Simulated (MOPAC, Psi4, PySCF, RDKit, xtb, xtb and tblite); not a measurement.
Two geometries of SMILES OB(O)c1ccc(O)cc1, relaxed at GFN2-xTB with one dihedral held; other torsions can differ between them too.

Structure A

```
17

O      2.4126     0.3781     1.3813
B      2.2500     0.2334     0.0239
O      2.2855    -1.0118    -0.4953
C      2.1314     1.4582    -0.9632
C      2.1293     1.2633    -2.3447
C      2.0259     2.3220    -3.2248
C      1.9169     3.6209    -2.7411
O      1.8143     4.6956    -3.5683
C      1.9109     3.8405    -1.3671
C      2.0175     2.7720    -0.5016
H      3.0025     1.0693     1.6683
H      2.3682    -1.7053     0.1610
H      2.2120     0.2561    -2.7228
H      2.0279     2.1470    -4.2935
H      1.8262     4.4018    -4.4874
H      1.8213     4.8524    -1.0042
H      2.0018     2.9607     0.5632
```

Structure B

```
17

O      2.6541     1.3242    -0.6340
B      2.2181     0.2125     0.0018
O      0.9203    -0.1567    -0.1921
C      3.2550    -0.6290     0.8445
C      4.5939    -0.2398     0.8966
C      5.5289    -0.9507     1.6219
C      5.1453    -2.0847     2.3287
O      6.0280    -2.8175     3.0590
C      3.8154    -2.4920     2.2955
C      2.8949    -1.7713     1.5631
H      1.9487     1.8713    -0.9806
H      0.6434    -0.9621     0.2406
H      4.8938     0.6403     0.3493
H      6.5627    -0.6294     1.6449
H      6.9078    -2.4264     2.9946
H      3.5287    -3.3724     2.8490
H      1.8670    -2.1110     1.5577
```

**Question.** Which is lower in energy at the level PBE0-D3(BJ)/def2-SVP // GFN2-xTB in Psi4, and by how much?

**Answer.** B is lower, by 12.12 kJ/mol (dihedral H11–O1–B2–O3: 135° in A, 15° in B).

E(B) − E(A) in kJ/mol at the other levels, on the same two geometries: GFN2-xTB (xtb and tblite) -14.76; PBE0/def2-SVP // GFN2-xTB (Psi4) -12.06; PBE/def2-SVP // GFN2-xTB (Psi4) -12.23; PBE-D3(BJ)/def2-SVP // GFN2-xTB (Psi4) -12.31; UFF // GFN2-xTB (RDKit) 26.14; AM1, restricted, heats of formation // GFN2-xTB (MOPAC) -15.62; PM7, restricted, heats of formation // GFN2-xTB (MOPAC) -7.28; GFN1-xTB // GFN2-xTB (xtb) -11.74; restricted B3LYP/6-31G*, spherical d, density fitting // GFN2-xTB (PySCF) -12.69; restricted Hartree-Fock/6-31G*, spherical d, density fitting // GFN2-xTB (PySCF) -11.41; restricted MP2 (frozen core)/3-21G // GFN2-xTB (PySCF) -10.57; restricted Hartree-Fock/STO-3G // GFN2-xTB (PySCF) -20.87.
